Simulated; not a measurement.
Geometry optimisation, DFT PBE, scalar-relativistic, plane waves, PAW.

The input (input.yaml):

```yaml
crystal:
  lattice:
    - [7.67918, 0.0, 0.0]
    - [0.0, 7.67918, 0.0]
    - [0.0, 0.0, 21.219735]
  atoms:
    - { symbol: H, position: [0.409392, 0.0, 0.0471259] }
    - { symbol: H, position: [0.090608, 0.0, 0.0471259] }
    - { symbol: H, position: [0.909392, 0.0, 0.0471259] }
    - { symbol: H, position: [0.590608, 0.0, 0.0471259] }
    - { symbol: H, position: [0.409392, 0.5, 0.0471259] }
    - { symbol: H, position: [0.090608, 0.5, 0.0471259] }
    - { symbol: H, position: [0.909392, 0.5, 0.0471259] }
    - { symbol: H, position: [0.590608, 0.5, 0.0471259] }
    - { symbol: Si, position: [0.25, 0.0, 0.0879134] }
    - { symbol: Si, position: [0.75, 0.0, 0.0879134] }
    - { symbol: Si, position: [0.25, 0.5, 0.0879134] }
    - { symbol: Si, position: [0.75, 0.5, 0.0879134] }
    - { symbol: Si, position: [0.25, 0.25, 0.1518869] }
    - { symbol: Si, position: [0.75, 0.25, 0.1518869] }
    - { symbol: Si, position: [0.25, 0.75, 0.1518869] }
    - { symbol: Si, position: [0.75, 0.75, 0.1518869] }
    - { symbol: Si, position: [0.0, 0.25, 0.2158604] }
    - { symbol: Si, position: [0.5, 0.25, 0.2158604] }
    - { symbol: Si, position: [0.0, 0.75, 0.2158604] }
    - { symbol: Si, position: [0.5, 0.75, 0.2158604] }
    - { symbol: Si, position: [0.0, 0.0, 0.2798338] }
    - { symbol: Si, position: [0.5, 0.0, 0.2798338] }
    - { symbol: Si, position: [0.0, 0.5, 0.2798338] }
    - { symbol: Si, position: [0.5, 0.5, 0.2798338] }
    - { symbol: Si, position: [0.25, 0.0969069, 0.3390947] }
    - { symbol: Si, position: [0.75, 0.0969069, 0.3390947] }
    - { symbol: Si, position: [0.25, 0.4030931, 0.3390947] }
    - { symbol: Si, position: [0.75, 0.4030931, 0.3390947] }
    - { symbol: Cl, position: [0.75, -0.0012422, 0.4344887] }
    - { symbol: Cl, position: [0.25, 0.5012422, 0.4344887] }
    - { symbol: Cl, position: [0.75, 0.5012422, 0.4344887] }
    - { symbol: Si, position: [0.4156879, 0.0061445, 0.4212934], spin: 1.0 }
magnetization:
  spin_polarized: true
basis:
  ecutwfc: 420.0
kpoints:
  mp_grid: { grid: [2, 2, 1] }
hamiltonian:
  xc: pbe
  pseudopotentials: { kind: paw, paw: { folder: soft_1 } }
scf:
  occupations: { method: gaussian, width: 0.05 }
  lower_state_search: "off"
relax:
  f_tol: 0.03
  max_steps: 60
  adjacent_minimum: "off"
  constraints: [{ sites: [0, 1, 2, 3, 4, 5, 6, 7, 8, 9, 10, 11] }]
output:
  write_density: true
  write_potential: true
  elf: true
  volumetric_format: npy
```

Launched with:

```bash
$ dft run input.yaml --threads 4 --pin off --max-ram 10240MiB --backend cpu --events-out ev --progress --plain --runs-dir out
```

Where does it end, and by what steps?

It converged. Limits of this set-up: coarse k mesh, thin slab, slab without dipole correction, a typed lattice constant that wasn't relaxed here. After 11 steps the energy has fallen by 1.110 eV; Si32 moved furthest, 1.11 Å. Joined: Si22–Si32 (3.07 → 2.46 Å).

| step | energy less start (eV) | largest force component (eV/Å) | accepted |
| --- | --- | --- | --- |
| 0 | 0.0000 | 1.443 | yes |
| 1 | -0.6135 | 0.394 | yes |
| 2 | -0.7170 | 0.219 | yes |
| 3 | -0.7484 | 0.292 | yes |
| 4 | -0.7899 | 0.430 | yes |
| 5 | -0.8599 | 0.609 | yes |
| 6 | -0.9573 | 0.674 | yes |
| 7 | -1.0379 | 0.586 | yes |
| 8 | -1.1006 | 0.249 | yes |
| 9 | -1.1076 | 0.062 | yes |
| 10 | -1.1095 | 0.044 | yes |
| 11 | -1.1104 | 0.012 | yes |

```xyz
32
Lattice="7.6792 0.0000 0.0000 0.0000 7.6792 0.0000 0.0000 0.0000 21.2197" Properties=species:S:1:pos:R:3
H 3.144 0.000 1.000
H 0.696 0.000 1.000
H 6.983 0.000 1.000
H 4.535 0.000 1.000
H 3.144 3.840 1.000
H 0.696 3.840 1.000
H 6.983 3.840 1.000
H 4.535 3.840 1.000
Si 1.920 0.000 1.865
Si 5.759 0.000 1.865
Si 1.920 3.840 1.865
Si 5.759 3.840 1.865
Si 1.919 1.922 3.177
Si 5.712 1.920 3.182
Si 1.935 5.761 3.266
Si 5.785 5.755 3.252
Si -0.021 1.966 4.453
Si 3.806 1.922 4.573
Si 0.016 5.774 4.667
Si 3.872 5.757 4.650
Si 0.019 0.125 5.880
Si 3.884 0.012 6.014
Si -0.020 3.784 5.957
Si 3.808 3.801 6.005
Si 1.838 0.735 7.229
Si 5.836 0.750 7.148
Si 1.879 3.151 7.198
Si 5.741 3.166 7.177
Cl 6.216 0.125 9.116
Cl 1.821 3.792 9.188
Cl 5.751 3.847 9.142
Si 3.180 -0.804 8.230
```

Whether the end is a true minimum wasn't checked by a vibrational analysis.

The run took 3.7 min on 4 threads of Arm Neoverse V2, on a shared host, peak memory 2.7 GiB.
